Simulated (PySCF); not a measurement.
Al2(mu-OH)2(H)4 (Al2H6O2), SMILES [OH][AlH2].[OH][AlH2] (of the two monomers; the molecule is their bridged dimer), neutral, multiplicity 1.

The structure is a stationary point at PBE0-D3(BJ)/def2-SVP. The geometry has at least one imaginary mode, so it is a saddle point at that level. The isomer is the one that the SMILES or the coordinates give; other isomers of the formula were not compared.

The numbers are results of TDA-PBE/def2-SVPD (PySCF), not measurements.

Vertical excitations.  State labels are in the subgroup D2h.

| state | symmetry | energy (eV) | λ (nm) | f | main pairs |
|---|---|---|---|---|---|
| S1 | B1g | 4.99 | 248 | 0.000 | HOMO→LUMO 100 % |
| S2 | Au | 5.36 | 231 | 0.000 | HOMO−1→LUMO 100 % |
| S3 | B3u | 5.53 | 224 | 0.000 | HOMO→LUMO+1 99 % |
| S4 | B2g | 5.87 | 211 | 0.000 | HOMO−1→LUMO+1 99 % |
| S5 | Au | 6.25 | 199 | 0.000 | HOMO→LUMO+2 99 % |
| S6 | B3g | 6.47 | 192 | 0.000 | HOMO−2→LUMO 99 % |
| S7 | B1g | 6.61 | 188 | 0.000 | HOMO−1→LUMO+2 99 % |
| S8 | B3u | 6.80 | 182 | 0.030 | HOMO→LUMO+3 85 % |
| S9 | B2g | 6.89 | 180 | 0.000 | HOMO→LUMO+4 92 % |
| S10 | B3u | 6.98 | 178 | 0.133 | HOMO→LUMO+5 88 % |
| T1 | B1g | 4.81 | 258 | 0 | HOMO→LUMO 99 % |
| T2 | Au | 5.15 | 241 | 0 | HOMO−1→LUMO 97 % |
| T3 | B3u | 5.39 | 230 | 0 | HOMO→LUMO+1 100 % |
| T4 | B2g | 5.75 | 216 | 0 | HOMO−1→LUMO+1 100 % |
Triplets are in the Tamm–Dancoff approximation.
